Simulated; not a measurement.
Results of a calculation; reference values are marked as such.
Species: S1.75+. Configuration: [Ne] 3s2 3p(up 2.25, down 0) (fractional occupations, a model configuration).

Code: a radial shooting solver on a logarithmic mesh with Libxc functionals. Model: non-relativistic Kohn-Sham, BLYP, spin-polarised, spherical densities, point nucleus.

Energy parts (hartree):
part                      energy
total                 -397.15166
kinetic                396.70567
electron-nucleus      -934.05530
Hartree                165.23806
exchange-correlation   -25.04009

Orbitals (lengths in bohr, moments of r in powers of bohr; <r^-3> diverges for s and p1/2; r(max) is where P^2 peaks):
orbital  occ.  eigenvalue (hartree)  <r^-3>      <r^4>      <r>   r(max)
1s up       1             -88.98946       -  0.0004173  0.09730  0.06371
1s down     1             -88.97527       -  0.0004171  0.09729  0.06371
2s up       1              -8.53336       -     0.1379   0.4812   0.3898
2s down     1              -8.52013       -     0.1372   0.4810   0.3900
2p up       3              -6.56388   80.75     0.1298   0.4427   0.3256
2p down     3              -6.54529   80.64     0.1288   0.4426   0.3260
3s up       1              -1.36127       -      13.45    1.589    1.374
3s down     1              -1.26564       -      14.37    1.603    1.369
3p up    2.25              -0.95032   7.323      23.05    1.781    1.499
3p down     0              -0.86101   7.116      26.64    1.826    1.506

The highest occupied level is 3p up at -25.859 eV. The density falls to 0.001 e/bohr^3 at r = 3.46 bohr.

Time and hardware: the calculation behind this took 0.08 s (wall time) on one thread (processor not recorded).
